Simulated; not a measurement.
Program: an electronic-structure code.

input.yaml

```yaml
crystal:
  periodic: [false, false, false]
  atoms:
    - { symbol: Ge, position_ang: [-0.034715, -0.038241, 0.031474] }
    - { symbol: H, position_ang: [0.365727, -0.104493, 1.454761] }
    - { symbol: Cl, position_ang: [1.940749, 0.299267, -1.069511] }
    - { symbol: H, position_ang: [-0.850036, 1.169067, -0.170083] }
    - { symbol: C, position_ang: [-1.048978, -1.653827, -0.61689] }
    - { symbol: H, position_ang: [-1.876662, -1.702926, 0.198685] }
    - { symbol: H, position_ang: [-1.526194, -1.733645, -1.568319] }
    - { symbol: H, position_ang: [-0.656532, -2.746028, -0.612758] }
basis:
  gaussian: { orbitals: def2-SVP }
hamiltonian:
  xc: b3lyp
  dispersion: d4
md:
  timestep: 0.5
  n_steps: 25
  ensemble: npt_langevin
  temperature: 300.0
  initial_velocities: maxwell_boltzmann
  seed: 438936
  friction: 0.001
  pressure: 1.0
```

Command:

```bash
$ dft run input.yaml --threads 1 --pin off --max-ram 2048MiB --backend cpu --events-out ev --progress --plain --runs-dir out
```

Task: Does this input run?

Result: The program refused the input.

```
Error: invalid value for `basis.gaussian`: such a run doesn't read md.pressure; remove what it names
```

The B3LYP-D4/def2-SVP dynamics run behind this (8 atoms in its input) lasted 0.02 s of wall time on one thread of Arm Neoverse V1. The host was shared with other jobs. The program was a development build.
